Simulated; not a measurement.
Reactions of C$_{2}$H$_{7}$AlO$_{2}$, SMILES `C[O][Al]([CH3])[OH]`.

Isolated molecules relaxed with PBE0-D4/def2-TZVP; ΔE leaves out vibrations. CCSD(T)/CBS adds triple-zeta CCSD(T) − MP2 to the extrapolated MP2 energy (def2 sets, frozen cores). This one scheme is used for every species. DFT in def2-TZVPP. B3LYP here is the variant with VWN-RPA as its local correlation; programs differ in this. One conformer a species, not always the lowest.

| reaction | CCSD(T)/CBS(def2) (kJ/mol) |
| --- | --- |
| `C[O][Al]([CH3])[OH]` + CH₄ → `[CH3][Al]([CH3])[OH]` + CH₃OH | 143 |
| `C[O][Al]([CH3])[OH]` + H₂S → `[CH3][Al]([OH])[SH]` + CH₃OH | 17 |
| `C[O][Al]([CH3])[OH]` + `OC1=NCN1` → `CN1CN=C1O` + `[CH3][Al]([OH])[OH]` | -44 |
| `C[O][Al]([CH3])[OH]` + `F[SiH3]` → `[CH3][Al]([OH])[SiH2]F` + CH₃OH | 144 |
| `C[O][Al]([CH3])[OH]` + `OC1=CC1` → `COC1=CC1` + `[CH3][Al]([OH])[OH]` | ? |

Fill in the missing values. (Best estimate.)

The program gave: `C[O][Al]([CH3])[OH]` + `OC1=CC1` → `COC1=CC1` + `[CH3][Al]([OH])[OH]`: -23.0 kJ/mol.

Largest T1 diagnostic: 0.013, for `OC1=NCN1`.

Wall times of runs on species here (3 to 12 atoms): PBE0-D4/def2-TZVPP single point (13 runs), 0.25 to 6.5 s each; CCSD(T)/def2-TZVPP single point (13 runs), 0.3 s to 3.5 min each. They ran on 2 to 4 threads of various AMD EPYC and Arm Neoverse processors (where recorded). Some hosts were shared with other jobs. The program was a development build.
